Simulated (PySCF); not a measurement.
Al(Cl)2(Me)(OMe2) (C₃H₉AlCl₂O), SMILES COC.[CH3][Al]([Cl])[Cl] (of its parts, which are bonded in the computed structure), neutral, multiplicity 1. Atoms are numbered in the order given.

```xyz
16

Al    -0.5154    -0.3675     0.0000
Cl    -1.2188     0.5612    -1.8102
Cl    -1.2188     0.5612     1.8102
C     -0.2801    -2.3083     0.0000
H      0.2701    -2.6603    -0.8983
H     -1.2622    -2.8257     0.0000
H      0.2701    -2.6603     0.8983
C      2.1415     0.2853     1.2077
O      1.3613     0.3207     0.0000
C      2.1415     0.2853    -1.2077
H      2.8508     1.1378     1.2080
H      1.4273     0.3875     2.0447
H      2.6976    -0.6734     1.2809
H      2.6976    -0.6734    -1.2809
H      2.8508     1.1378    -1.2080
H      1.4273     0.3875    -2.0447
```
Charge 0, spin multiplicity 1.

Geometry: PBE-D3(BJ)/def2-SVP.

Method: ωB97X/def2-TZVP run with PySCF.

The molecule is in vacuum.

```json
{
 "total_energy": "-1358.01501 hartree",
 "point_group": "Cs",
 "highest_occupied_level": "-10.36 eV",
 "lowest_empty_level": "2.20 eV",
 "orbital_gap": "12.56 eV",
 "dipole_moment": "6.29 D",
 "quadrupole, principal values (traceless, Buckingham form, about the centre of nuclear charge)": "-6.25, -6.16, 12.40 D·Å"
}
```
